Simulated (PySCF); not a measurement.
# A survey of ¹⁹F NMR shifts

[PySCF 2.14: PBE0/pcSseg-1 with gauge-including orbitals; geometry from GFN2-xTB; one averaged value for each set of equivalent atoms; no relativistic terms; in vacuum; single conformer]

Shieldings were converted by a linear fit to measured shifts: ¹⁹F (scatter 6.0 ppm rms, 7.0 ppm with the 5 outliers that the fit left out vs CFCl3, solution or neat liquid, with a term for F on sp3 carbon). Occasional misses reach two or three times the rms, and more in compound classes unlike the fitted ones.

(1) Give the ¹⁹F shifts of `C=N/C(F)=C/OC=O`, `O=C1C=C(F)C(=O)C(CF)=C1`.

(2) Order these by ¹⁹F shift, lowest first.
A. OCc1ncc(F)o1
B. O=CC(=O)N/C=C\F
C. FC(F)/C=C/CNC[SiH3]
D. O=P1(C(F)(F)F)CCPCC1

## Answers

(1) 
```tsv
compound	environment	δ (ppm)
C=N/C(F)=C/OC=O	vinylic fluorine	-124.2
[O:1]=[C:2]1[CH:3]=[C:4]([F:5])[C:6](=[O:7])[C:8]([CH2:9][F:10])=[CH:11]1	F5: vinylic fluorine	-110.7
[O:1]=[C:2]1[CH:3]=[C:4]([F:5])[C:6](=[O:7])[C:8]([CH2:9][F:10])=[CH:11]1	F10: fluorine on an sp3 carbon	-239.4
```

(2) B (-147.0 ppm, vinylic fluorine), A (-129.8 ppm, aryl fluorine), C (-107.0 ppm, fluorine of a CF2 group), D (-75.4 ppm, fluorine of a CF3 group).

Run times: 6 timed runs behind this (PBE0/pcSseg-1 NMR shielding; inputs of 12 to 20 atoms) took 17 s to 2.1 min of wall time each (median 40 s), on one thread of various Arm Neoverse and Intel Xeon processors (where recorded). Some hosts were shared, so the times are rough.
